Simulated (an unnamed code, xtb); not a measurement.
Ranking isomers of C3H5FGeN2

8 gas-phase structures of C3H5FGeN2, from a drawn sample of its isomers (lower ones may exist). Each was relaxed with GFN2-xTB:

A. `Fc1n[nH]c[c]1[GeH3]`, a singlet
B. `Fc1[nH]nc[c]1[GeH3]`, a singlet
C. `Fc1c[nH]n[c]1[GeH3]`, a singlet
D. `Fc1cn[nH][c]1[GeH3]`, a singlet
E. `Fc1c[c]([GeH3])[nH]n1`, a singlet
F. `Fc1c[c]([GeH3])n[nH]1`, a singlet
G. `Fc1cn[n]([GeH3])c1`, a singlet
H. `Fc1cc[n]([GeH3])n1`, a singlet

Task: Estimate their order in r2SCAN-D4/def2-SVP energy at these geometries, lowest first.

Result: Calculated order at r2SCAN-D4/def2-SVP: H (0.0), A (1.7), E (3.0), B (5.2), G (6.4), D (7.4), F (8.0), C (8.7) kcal/mol. Less than 1 kcal/mol parts G and D; D and F; F and C, so the order within those pairs means little.

Energies above the lowest of each column, in kcal/mol; the last columns are at PBE0-D3(BJ)/def2-SVP geometries and were run for some of them only (a dash: not run or not comparable):

| structure | GFN2-xTB | HF/STO-3G | r2SCAN-D4/def2-SVP | PBE0-D3(BJ)/def2-SVP | CCSD(T)/def2-SVP + ΔMP2/def2-TZVPP |
| --- | --- | --- | --- | --- | --- |
| H | 0.0 | 0.0 | 0.0 | 0.0 | 0.0 |
| A | 13.5 | 11.5 | 1.7 | 1.7 | 4.1 |
| E | 14.4 | 11.6 | 3.0 | 3.5 | 5.7 |
| B | 15.1 | 11.7 | 5.2 | 5.4 | 7.8 |
| G | 2.7 | 3.5 | 6.4 | 6.2 | 6.0 |
| D | 15.2 | 13.8 | 7.4 | – | – |
| F | 15.5 | 13.3 | 8.0 | – | – |
| C | 15.3 | 14.6 | 8.7 | – | – |

Every level run on H puts it lowest or level with the lowest. CCSD(T)/def2-SVP + ΔMP2/def2-TZVPP orders those it was run on as H (0.0), A (4.1), E (5.7), G (6.0), B (7.8) kcal/mol. Less than 1 kcal/mol parts E and G, so the order within that pair means little. Some further structures that were screened fall inside this span and aren't listed. Frequencies (GFN2-xTB) were run for A, B, E, G, H alone. ΔMP2 is the change of the MP2 energy from the smaller to the larger basis.

Over these structures GFN2-xTB departs from r2SCAN-D4/def2-SVP by 4.1 kcal/mol on average once a common shift is removed. The r2SCAN-D4/def2-SVP energy: about 11 s on a shared host (unnamed code).

Hardware used for the timed runs behind this: 2 threads of Intel Xeon at 2.5 GHz (Skylake/Cascade Lake). The machines were shared, and the unnamed code was a development build.
